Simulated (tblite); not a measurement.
Compound: C4H7FSSi.
Atom-mapped SMILES: `[F:1][C@@H:2]1[CH2:3][CH:4]=[C:5]1[SiH2:6][SH:7]` (hydrogens: H8 on C2; H9, H10 on C3; H11 on C4; H12, H13 on Si6; H14 on S7)

Structure optimised with GFN2-xTB, isolated species.

(1) What internal coordinates does the optimisation give?

## Answers

(1) 
```tsv
bond	length (Å)	order
F1–C2	1.372	single
C2–C3	1.547	single
C3–C4	1.500	single
C4=C5	1.340	double
C5–Si6	1.867	single
Si6–S7	2.153	single
C2–C5	1.514	single
C2–H8	1.094	single
C3–H9	1.089	single
C3–H10	1.089	single
C4–H11	1.075	single
Si6–H12	1.459	single
Si6–H13	1.456	single
S7–H14	1.324	single
```

Orders are formal, as drawn. A selection of angles:
```tsv
angle	degrees
F1–C2–C3	115.3
F1–C2–C5	115.9
F1–C2–H8	106.7
C3–C2–C5	86.9
C3–C2–H8	115.9
C5–C2–H8	115.6
C2–C3–C4	85.1
C2–C3–H9	112.9
C2–C3–H10	115.9
C4–C3–H9	114.7
C4–C3–H10	116.9
H9–C3–H10	109.6
C3–C4–C5	95.5
C3–C4–H11	131.1
C5–C4–H11	133.4
C4–C5–Si6	137.6
C2–C5–C4	92.3
C2–C5–Si6	130.2
C5–Si6–S7	107.9
C5–Si6–H12	110.6
C5–Si6–H13	111.4
S7–Si6–H12	108.6
S7–Si6–H13	103.9
H12–Si6–H13	113.9
Si6–S7–H14	96.8
```

Dihedral angles: F1–C2–C3–C4 -120° (anticlinal); C2–C3–C4–C5 3° (synperiplanar); C3–C4–C5–Si6 176° (antiperiplanar); C4–C5–Si6–S7 4° (synperiplanar); F1–C2–C5–C4 120° (anticlinal); H14–S7–Si6–C5 -52° (synclinal).

Si6 (SiH2 silicon) is distorted tetrahedral (angles from 103.9° to 113.9°). The C–C distances run from 1.340 Å (C4=C5, drawn double) to 1.547 Å (C2–C3, drawn single), a spread of 0.207 Å. The 4-membered ring C2–C3–C4–C5 has internal angles of 85.1° to 95.5° (sum 360°, against 360° for a flat polygon); it is almost planar, 0.02 Å rms from its mean plane, widest ring torsion 3°.

Point group: C1 (no symmetry element, even within 0.4 Å). Its GFN2-xTB frequencies are all real (lowest 31 cm⁻¹). One conformer, not necessarily the lowest (C4–C5–Si6–S7 4°, C5–Si6–S7–H -52°).

On one thread, Arm Neoverse N1 (aarch64), shared host, this took 1.5 s wall. That covers the optimisation of the geometry.

All values are computed, not measured.
